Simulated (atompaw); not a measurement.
Logarithmic derivatives: Ba (Z = 56), PAW (atompaw)

atompaw 4.2.0.5 input, output lines left out:

```
Ba 56
LDA-PW scalarrelativistic loggrid 2001 logderivrange -4 5 226
6 6 5 0 0 0
6 1 0
5 2 0
0 0 0
c
c
c
c
v
v
c
c
c
v
v
c
c
v
2
3.00 2.70 2.70 3.00
n
n
y
0.55
n
custom rrkj gramschmidtortho sinc
bessel
2.65
3.00
2.55
2.85
3.00
3.00
```

The phase is arctan(r·u′/u) with u = r·R(r), unwrapped; energies in Ry, scanned from -4 to 5 Ry. A pole is an energy at which the radial function vanishes at the test radius. The pseudo phase is shifted by a multiple of π to meet the all-electron one at the reference energy, and phase errors are pseudo minus all-electron; the curves can meet again beyond the range given. Levels narrower than the energy grid can be missing from the lists of poles.

**Question.** For each channel, where are the poles, and over which energies does the pseudopotential scatter like the atom?

**Answer.**

```tsv
channel	radius (bohr)	reference energy (Ry)	poles, all-electron	poles, pseudo	unbroken range about the reference energy with phases within 0.05 rad	phase error 1 Ry above the reference energy (rad)
s	3.01	-0.25	-2.35, 3.24	-2.35, 2.33	below 0.5	-0.070
p	3.01	-0.09	-1.06, 4.45	-1.06, 3.68	below 1.2	-0.008
d	3.01	-0.16	0.90	0.90	the whole range	+0.000
```

Phases in the s channel:

```json
{"E (Ry)": "-4.00", "all-electron": "1.364", "pseudo": "1.363"}
{"E (Ry)": "-3.76", "all-electron": "1.350", "pseudo": "1.349"}
{"E (Ry)": "-3.52", "all-electron": "1.332", "pseudo": "1.330"}
{"E (Ry)": "-3.28", "all-electron": "1.304", "pseudo": "1.302"}
{"E (Ry)": "-3.04", "all-electron": "1.252", "pseudo": "1.250"}
{"E (Ry)": "-2.80", "all-electron": "1.101", "pseudo": "1.097"}
{"E (Ry)": "-2.56", "all-electron": "-0.787", "pseudo": "-0.789"}
{"E (Ry)": "-2.32", "all-electron": "-1.594", "pseudo": "-1.595"}
{"E (Ry)": "-2.08", "all-electron": "-1.699", "pseudo": "-1.700"}
{"E (Ry)": "-1.84", "all-electron": "-1.749", "pseudo": "-1.750"}
{"E (Ry)": "-1.60", "all-electron": "-1.786", "pseudo": "-1.787"}
{"E (Ry)": "-1.36", "all-electron": "-1.820", "pseudo": "-1.821"}
{"E (Ry)": "-1.12", "all-electron": "-1.856", "pseudo": "-1.858"}
{"E (Ry)": "-0.88", "all-electron": "-1.900", "pseudo": "-1.901"}
{"E (Ry)": "-0.64", "all-electron": "-1.957", "pseudo": "-1.957"}
{"E (Ry)": "-0.40", "all-electron": "-2.036", "pseudo": "-2.036"}
{"E (Ry)": "-0.16", "all-electron": "-2.156", "pseudo": "-2.156"}
{"E (Ry)": "0.08", "all-electron": "-2.359", "pseudo": "-2.362"}
{"E (Ry)": "0.32", "all-electron": "-2.730", "pseudo": "-2.749"}
{"E (Ry)": "0.56", "all-electron": "-3.320", "pseudo": "-3.375"}
{"E (Ry)": "0.80", "all-electron": "-3.860", "pseudo": "-3.930"}
{"E (Ry)": "1.04", "all-electron": "-4.174", "pseudo": "-4.239"}
{"E (Ry)": "1.28", "all-electron": "-4.348", "pseudo": "-4.409"}
{"E (Ry)": "1.52", "all-electron": "-4.453", "pseudo": "-4.515"}
{"E (Ry)": "1.76", "all-electron": "-4.524", "pseudo": "-4.588"}
{"E (Ry)": "2.00", "all-electron": "-4.574", "pseudo": "-4.646"}
{"E (Ry)": "2.24", "all-electron": "-4.612", "pseudo": "-4.695"}
{"E (Ry)": "2.48", "all-electron": "-4.643", "pseudo": "-4.742"}
{"E (Ry)": "2.72", "all-electron": "-4.668", "pseudo": "-4.792"}
{"E (Ry)": "2.96", "all-electron": "-4.690", "pseudo": "-4.853"}
{"E (Ry)": "3.20", "all-electron": "-4.710", "pseudo": "-4.943"}
{"E (Ry)": "3.44", "all-electron": "-4.727", "pseudo": "-5.108"}
{"E (Ry)": "3.68", "all-electron": "-4.744", "pseudo": "-5.531"}
{"E (Ry)": "3.92", "all-electron": "-4.761", "pseudo": "-6.612"}
{"E (Ry)": "4.16", "all-electron": "-4.777", "pseudo": "-7.280"}
{"E (Ry)": "4.40", "all-electron": "-4.794", "pseudo": "-7.506"}
{"E (Ry)": "4.64", "all-electron": "-4.813", "pseudo": "-7.611"}
{"E (Ry)": "4.88", "all-electron": "-4.833", "pseudo": "-7.671"}
```

The atompaw run behind this needed 6 s (wall time) on one thread (processor not recorded).
